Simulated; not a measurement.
Consider the ligand exchange at the Si–C bond: `[SiH3]BOC[SiH3]` + `BN[SiH2]C` → `BN([SiH3])[SiH2]C` + `COB[SiH3]`.

Calculated with an electronic-structure code (gas phase, PBE0-D4/def2-TZVP geometries, no zero-point term in ΔE). CCSD(T)/CBS adds triple-zeta CCSD(T) − MP2 to the extrapolated MP2 energy (def2 sets, frozen cores). This one scheme is used for every species. Functionals use def2-TZVPP. Each species was taken in one conformer, which may not be the lowest.

`[SiH3]BOC[SiH3]`:

Z-matrix (Å, degrees):
```
Si
B 1 2.024
H 1 1.488 2 113.3
H 1 1.491 2 110.0 3 -121.5
H 1 1.492 2 109.7 3 121.2
O 2 1.339 1 119.3 3 -3.2
H 2 1.209 1 121.4 3 177.0
C 6 1.426 2 123.9 1 -179.7
Si 8 1.900 6 118.8 2 -2.3
H 8 1.095 6 107.4 2 121.2
H 8 1.095 6 107.2 2 -125.3
H 9 1.484 8 112.4 6 -61.2
H 9 1.489 8 103.5 6 -178.6
H 9 1.484 8 112.8 6 64.0
```

`BN[SiH2]C`:

Z-matrix (Å, degrees):
```
Si
N 1 1.750
C 1 1.864 2 111.8
H 1 1.489 2 108.3 3 -120.2
H 1 1.483 2 106.7 3 121.6
B 2 1.397 1 126.8 3 -107.1
H 2 1.011 1 116.6 3 72.0
H 3 1.093 1 110.5 2 -178.9
H 3 1.092 1 110.8 2 61.1
H 3 1.093 1 111.1 2 -59.1
H 6 1.199 2 119.8 1 179.0
H 6 1.198 2 119.0 1 -0.9
```

`BN([SiH3])[SiH2]C`:

Z-matrix (Å, degrees):
```
Si
N 1 1.749
H 1 1.487 2 109.5
H 1 1.486 2 110.4 3 118.7
H 1 1.482 2 108.9 3 -120.4
Si 2 1.761 1 119.8 3 -53.0
B 2 1.407 1 122.2 3 126.5
C 6 1.860 2 111.3 1 109.1
H 6 1.490 2 106.2 1 -11.0
H 6 1.485 2 109.1 1 -128.2
H 7 1.203 2 119.2 1 179.6
H 7 1.199 2 120.6 1 -0.5
H 8 1.093 6 110.8 2 -59.2
H 8 1.092 6 110.5 2 60.9
H 8 1.093 6 110.6 2 -179.3
```

`COB[SiH3]`:

Z-matrix (Å, degrees):
```
C
O 1 1.416
H 1 1.091 2 108.7
H 1 1.091 2 108.7 3 -118.3
H 1 1.093 2 111.1 3 120.9
B 2 1.341 1 122.5 3 -121.0
Si 6 2.025 2 119.1 1 -179.9
H 6 1.208 2 118.8 1 0.0
H 7 1.492 6 110.0 2 -122.4
H 7 1.492 6 109.9 2 120.3
H 7 1.489 6 113.5 2 -1.0
```

(1) Is it downhill or uphill in electronic energy at CCSD(T)/CBS, and by how much? (An estimate is asked.)

(2) What do these levels give: PBE0, SCS-MP2/def2-TZVPP, CCSD/def2-TZVPP, CCSD(T)/def2-TZVPP, HF/def2-QZVPP, SCS-MP2/def2-QZVPP? (Best estimate.)

Largest T1 diagnostic among the species: 0.015.

## Answers

(1) Computed: Downhill: ΔE = -15.9 kcal/mol.

(2) The program gave: PBE0 -13.4, SCS-MP2/def2-TZVPP -17.2, CCSD/def2-TZVPP -16.1, CCSD(T)/def2-TZVPP -15.9, HF/def2-QZVPP -18.4, SCS-MP2/def2-QZVPP -17.2 kcal/mol.

From PBE to PBE0 (25 % exact exchange), in def2-TZVPP and without D4, ΔE moves by −1.4 kcal/mol. The D4 term adds −1.1 kcal/mol with B3LYP and −0.6 kcal/mol with PBE0; it sums over pairs of atoms, weighted by their polarisabilities, and B3LYP, whose exchange is more repulsive, gets the larger term. In def2-TZVPP, CCSD(T) changes the Hartree–Fock value by +2.3 kcal/mol (the triples alone add +0.3 kcal/mol) and MP2 changes it by +1.1 kcal/mol.

B3LYP here is the variant with VWN-RPA as its local correlation; programs differ in this.

Wall times of runs on species here (11 to 15 atoms): PBE0-D4/def2-TZVPP single point (4 runs), 2.6 to 5 s each on 2 to 4 threads, plus one NVIDIA H100 GPU for one of the runs; CCSD(T)/def2-QZVPP single point, 17 s on one NVIDIA H100 GPU, with 2 threads; MP2/def2-QZVPP single point (3 runs), 3.6 to 46 s each on 2 to 4 threads, plus one NVIDIA H100 GPU for one of the runs; PBE0-D4/def2-TZVP relaxation (4 runs), 17 to 37 s each on 2 to 4 threads, plus one NVIDIA H100 GPU for one of the runs; CCSD(T)/def2-TZVPP single point (4 runs), 3.9 s to 18 min each on 2 to 4 threads, plus one NVIDIA H100 GPU for 2 of the runs; PBE0-D4/def2-TZVP vibrational analysis (3 runs), 90 s to 3.8 min each on 2 threads, plus one NVIDIA H100 GPU for one of the runs. They ran on various AMD EPYC, Arm Neoverse and Intel Xeon processors (where recorded). Some hosts and some GPUs were shared, so the times are rough. The program was a development build.
